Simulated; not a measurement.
Sg, 106 electrons, occupied as [Rn] 5f14 6d4 7s2. Method: scalar-relativistic Kohn-Sham, PBE, spin-polarised, spherical densities, finite nucleus; open shells are filled with parallel spins first (spin-orbit coupling, left out, can overturn this in heavy ions); Fermi nuclear charge, rms radius 5.97 fm (estimated from 0.836 A^(1/3) + 0.57 fm); computed with a radial shooting solver on a logarithmic mesh with Libxc functionals.

Unscreened Slater integrals over Kohn-Sham orbitals (cm^-1). They are taken over the spin-up orbitals.

\begin{tabular}{lr}
integral & value \\ \hline
F0(6d,6d) & 86153 \\
F2(6d,6d) & 44063 \\
F4(6d,6d) & 28780 \\
F0(6d,7s) & 73941 \\
G2(6d,7s) & 29243 \\
F0(6d,5f) & 111160 \\
F2(6d,5f) & 30014 \\
F4(6d,5f) & 14552 \\
G1(6d,5f) & 12061 \\
G3(6d,5f) & 9860.3 \\
G5(6d,5f) & 7666.7 \\
F0(6d,6p) & 104170 \\
F2(6d,6p) & 46915 \\
G1(6d,6p) & 50078 \\
G3(6d,6p) & 31163 \\
F0(7s,7s) & 67273 \\
F0(7s,5f) & 86267 \\
G3(7s,5f) & 3664.6 \\
F0(7s,6p) & 82719 \\
G1(7s,6p) & 8933.5 \\
F0(5f,5f) & 229920 \\
F2(5f,5f) & 115530 \\
F4(5f,5f) & 76212 \\
F6(5f,5f) & 56296 \\
F0(5f,6p) & 167300 \\
F2(5f,6p) & 68873 \\
G2(5f,6p) & 38028 \\
G4(5f,6p) & 29121 \\
F0(6p,6p) & 143480 \\
F2(6p,6p) & 78413 \\
\end{tabular}

Derived for the open shells (J is the average intra-shell exchange parameter used in DFT+U). 6d: Racah B = F2/49 - 5 F4/441 = 572.9 cm^-1, C = 35 F4/441 = 2284 cm^-1, C/B = 3.99, F4/F2 = 0.653, J = (F2 + F4)/14 = 5203 cm^-1.

The calculation behind this took 0.4 s (wall time) on one thread (processor not recorded).
